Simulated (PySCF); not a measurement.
**2-fluorophenol: calculation and literature**

Geometry (Å), atoms numbered from 1 in this order:
```xyz
13

O     2.428    0.366   -0.390
C     1.109    0.128   -0.199
C     0.534   -1.044   -0.679
C    -0.813   -1.289   -0.486
C    -1.611   -0.378    0.185
C    -1.059    0.795    0.672
C     0.284    1.029    0.472
F     0.852    2.176    0.940
H     2.662    1.218    0.005
H     1.164   -1.746   -1.201
H    -1.243   -2.203   -0.866
H    -2.661   -0.577    0.332
H    -1.651    1.526    1.199
```

Measured values that the calculation should reproduce: δ $^{19}$F F8 -141.6 ppm (measured; G. Saielli, R. Bini, A. Bagno, Computational 19F NMR. 2. Organic compounds, RSC Adv. 2014, ESI (exp. from Berger-Braun-Kalinowski 1994 and Everett 1995)).
δ $^{17}$O O1 55.3 ppm (measured; liquid, neat, 295 K; 17O NMR survey of organic solvents and oxofluorinated compounds, PMC5915748).

- geometry: GFN2-xTB
- shieldings: GIAO PBE0/pcSseg-1
- run in PySCF
- gas phase, one conformer, relativity neglected

Q: How close does the calculation come?

A: 
Reference values: measured (G. Saielli, R. Bini, A. Bagno, Computational 19F NMR. 2. Organic compounds, RSC Adv. 2014, ESI (exp. from Berger-Braun-Kalinowski 1994 and Everett 1995)).
| atoms | quantity | reference | computed | computed, scaled |
| --- | --- | --- | --- | --- |
| F8 | δ $^{19}$F vs CFCl3 | -141.6 | -161.3 | -153.8 |

Reference values: measured (liquid, neat, 295 K; 17O NMR survey of organic solvents and oxofluorinated compounds, PMC5915748).
| atoms | quantity | reference | computed | computed, scaled |
| --- | --- | --- | --- | --- |
| O1 | δ $^{17}$O vs D2O (external) | 55.3 | – | 51.7 |

Computed shifts are σ(ref) − σ with the named reference compound (TMS for H and C) calculated as an isolated molecule at the same level. The measured values may be among those fitted. Shieldings were converted by a linear fit to measured shifts: $^{17}$O: δ = 266.70 − 0.911σ (rms 10.7 ppm, 155 shifts, 12.2 ppm with the 3 outliers that the fit left out vs liquid water, solution or neat liquid); $^{19}$F: δ = 146.13 − 0.903σ +14.6 on sp3 carbon (rms 6.0 ppm, 223 shifts, 7.0 ppm with the 5 outliers that the fit left out vs CFCl3, solution or neat liquid). Occasional misses reach two or three times the rms, and more in compound classes unlike the fitted ones.

Run time: the PBE0/pcSseg-1 NMR shielding run behind this (13 atoms in its input) took 17 s of wall time on one thread (processor not recorded).
